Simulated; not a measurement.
Db II, 104 electrons, occupied as [Rn] 5f14 6d4 (not the ground configuration). All-electron calculation, Dirac Kohn-Sham, BLYP, spin-unpolarised, spherical densities, finite nucleus; open shells are shared between the two j in proportion to 2j + 1; Fermi nuclear charge, rms radius 5.96 fm (estimated from 0.836 A^(1/3) + 0.57 fm). Program: a radial shooting solver on a logarithmic mesh with Libxc functionals.

Unscreened Slater integrals over Kohn-Sham orbitals (hartree). Large and small components are both included.

integral            value
F0(6d5/2,6d5/2)   0.36218
F2(6d5/2,6d5/2)   0.18513
F4(6d5/2,6d5/2)   0.12060
F0(6d5/2,6d3/2)   0.37628
F2(6d5/2,6d3/2)   0.19203
G2(6d5/2,6d3/2)   0.19125
G4(6d5/2,6d3/2)   0.12483
F0(6d5/2,5f7/2)   0.46768
F2(6d5/2,5f7/2)   0.12262
F4(6d5/2,5f7/2)  0.058939
G1(6d5/2,5f7/2)  0.051488
G3(6d5/2,5f7/2)  0.041001
G5(6d5/2,5f7/2)  0.031539
F0(6d5/2,5f5/2)   0.46900
F2(6d5/2,5f5/2)   0.11885
F4(6d5/2,5f5/2)  0.056147
G1(6d5/2,5f5/2)  0.046120
G3(6d5/2,5f5/2)  0.037648
G5(6d5/2,5f5/2)  0.029203
F0(6d3/2,6d3/2)   0.39229
F2(6d3/2,6d3/2)   0.20147
F0(6d3/2,5f7/2)   0.50174
F2(6d3/2,5f7/2)   0.14297
G3(6d3/2,5f7/2)  0.051920
G5(6d3/2,5f7/2)  0.039653
F0(6d3/2,5f5/2)   0.50338
F2(6d3/2,5f5/2)   0.13887
G1(6d3/2,5f5/2)  0.060243
G3(6d3/2,5f5/2)  0.047888
F0(5f7/2,5f7/2)   0.99134
F2(5f7/2,5f7/2)   0.49489
F4(5f7/2,5f7/2)   0.32522
F6(5f7/2,5f7/2)   0.23974
F0(5f7/2,5f5/2)    1.0057
F2(5f7/2,5f5/2)   0.50228
F4(5f7/2,5f5/2)   0.33028
G2(5f7/2,5f5/2)   0.50115
G4(5f7/2,5f5/2)   0.32967
G6(5f7/2,5f5/2)   0.24314
F0(5f5/2,5f5/2)    1.0206
F2(5f5/2,5f5/2)   0.51049
F4(5f5/2,5f5/2)   0.33602

Time and hardware: the calculation behind this took 0.33 s on one thread (processor not recorded).
